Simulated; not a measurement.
Values are calculated unless marked as measured or tabulated.
All-electron atom: the plutonium ion Pu+ in [Rn] 5f7 (not the ground configuration). Code: a radial shooting solver on a logarithmic mesh with Libxc functionals. Model: scalar-relativistic Kohn-Sham, RPBE, spin-unpolarised, spherical densities, finite nucleus; Fermi nuclear charge, rms radius 5.8948 fm.

Radial electron density D(r) = 4 pi r^2 rho(r):

```
   r/bohr * D(r) (the largest magnitude, 180, reaches the edge; | marks zero)
 0.001918 |               *
 0.002642 |                      *
 0.003638 |                             *
  0.00501 |                                    *
 0.006955 |                                        *
 0.009578 |                                        *
  0.01319 |                                     *
  0.01816 |                                    *
  0.02502 |                                          *
  0.03445 |                                                     *
  0.04744 |                                                      *
  0.06533 |                                             *
  0.08997 |                                                *
   0.1239 |                                                     *
   0.1706 |                                     *
    0.235 |                                   *
   0.3236 |                                    *
   0.4456 |                  *
   0.6137 |            *
   0.8451 |         *
    1.173 |    *
    1.616 |  *
    2.225 |*
    3.064 *
     4.22 *
    5.811 *
    8.002 *
    11.02 *
```

D(r) has 4 maxima, at r = 0.00823, 0.0411, 0.115, 0.282 bohr, and minima at 0.0166, 0.0725, 0.202 bohr, inside which lie 1.83, 10.82, 30.12 electrons.

The run behind this took 0.24 s (wall time) on one thread (processor not recorded).
